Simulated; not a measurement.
Program: an electronic-structure code. Geometries: PBE0-D4/def2-TZVP. ΔE: electronic, gas phase. CCSD(T)/CBS adds triple-zeta CCSD(T) − MP2 to the extrapolated MP2 energy (def2 sets, frozen cores). This one scheme is used for every species. Double bonds are as drawn, so ΔE can hold a change between cis and trans. DFT in def2-TZVPP. One conformer a species, not always the lowest.

Consider the substitution at a C–O bond: `B/C(O)=C/C` + `C=N` → `B/C(=C\C)N=C` + H₂O.

| level | ΔE (eV) |
| --- | --- |
| r2SCAN-D4 | -0.08 |
| B2PLYP | -0.09 |
| PBE0 | -0.07 |
| SCS-MP2/def2-TZVPP | -0.15 |
| HF/def2-QZVPP | -0.01 |
| SCS-MP2/def2-QZVPP | -0.18 |
| HF/CBS(def2) | -0.01 |
| CCSD/CBS(def2) | -0.15 |

(1) What does CCSD(T)/CBS give? (Estimate.)

Largest T1 diagnostic among the species: 0.012.

## Answers

(1) The calculation gave: -0.17 eV. The listed levels differ from it by 0.09, 0.08, 0.10, 0.02, 0.16, -0.01, 0.16, 0.02 eV.

In def2-TZVPP, CCSD(T) changes the Hartree–Fock value by −0.13 eV (the triples alone add −0.02 eV) and MP2 changes it by −0.21 eV. From PBE to PBE0 (25 % exact exchange), in def2-TZVPP and without D4, ΔE moves by −0.03 eV. The D4 term adds −0.08 eV with B3LYP and −0.04 eV with PBE0; it sums over pairs of atoms, weighted by their polarisabilities, and B3LYP, whose exchange is more repulsive, gets the larger term.

B3LYP here is the variant with VWN-RPA as its local correlation; programs differ in this.

CCSD(T)/CBS has its own doubt, a few kJ/mol and more with outer-core shells, so smaller differences from it don't rank the levels.

Wall times of runs on species here (3 to 14 atoms): PBE0-D4/def2-TZVPP single point (4 runs), 0.2 to 2.7 s each; PBE0-D4/def2-TZVP vibrational analysis (3 runs), 0.8 s to 3.6 min each; PBE0-D4/def2-TZVP relaxation (4 runs), 0.8 to 96 s each; CCSD(T)/def2-TZVPP single point (4 runs), 0.3 s to 6.2 min each. They ran on 2 to 4 threads of Arm Neoverse V1 or Intel Xeon Platinum 8559C (where recorded). Some hosts were shared with other jobs. The program was a development build.
